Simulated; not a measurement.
The numbers below are computed, except where a source is named.
Task: Fm IV, 97 electrons, occupied as [Rn] 5f11. Level of theory: Dirac Kohn-Sham, BLYP, spin-unpolarised, spherical densities, point nucleus; open shells fill j = l - 1/2 first (a radial shooting solver on a logarithmic mesh with Libxc functionals). Some entries of the table are withheld. Estimate them.

orbital  occ.  eigenvalue (Ry)  r(max) (bohr)  <r^2> (bohr^2)
1s1/2       2        -10481.52            (1)       0.0002039
2s1/2       2        -2024.014        0.04243        0.002963
2p1/2       2        -1955.595        0.02950        0.002003
2p3/2       4        -1525.062        0.03955        0.003160
3s1/2       2        -525.5735         0.1205             (2)
3p1/2       2        -494.7195         0.1110             (3)
3p3/2       4        -393.3441         0.1307             (4)
3d3/2       4        -346.6407        0.09983         0.01722
3d5/2       6        -327.2050         0.1049         0.01880
4s1/2       2        -141.6769         0.2672             (5)
4p1/2       2        -127.4920         0.2625         0.08686
4p3/2       4        -99.96995         0.2999          0.1126
4d3/2       4        -78.09573            (6)          0.1096
4d5/2       6        -73.22133            (7)          0.1174
4f5/2       6        -44.39316         0.2475          0.1062
4f7/2       8        -43.03935         0.2519          0.1098
5s1/2       2        -34.20566         0.5435          0.3591
5p1/2       2        -28.37644         0.5548          0.3831
5p3/2       4        -21.23654         0.6291          0.4972
5d3/2       4        -12.83457         0.6656          0.6004
5d5/2       6        -11.77938         0.6887          0.6471
6s1/2       2         -6.52302          1.136           1.718
6p1/2       2         -4.76866          1.228           2.119
6p3/2       4         -3.61700          1.438           2.969
5f5/2       6         -2.59545         0.8135           1.337
5f7/2       5         -2.44275         0.8305           1.427
7s1/2       0         -1.82610          2.705           9.585
6d3/2       0              (8)          1.904           5.928
6d5/2       0              (9)          1.999           6.466

Result: 
(1) 1s1/2 r(max) (bohr): 0.006885
(2) 3s1/2 <r^2> (bohr^2): 0.01928
(3) 3p1/2 <r^2> (bohr^2): 0.01718
(4) 3p3/2 <r^2> (bohr^2): 0.02321
(5) 4s1/2 <r^2> (bohr^2): 0.08792
(6) 4d3/2 r(max) (bohr): 0.2864
(7) 4d5/2 r(max) (bohr): 0.2967
(8) 6d3/2 eigenvalue (Ry): -1.78010
(9) 6d5/2 eigenvalue (Ry): -1.69917

Run time: the calculation behind this took 0.31 s on one thread (processor not recorded).
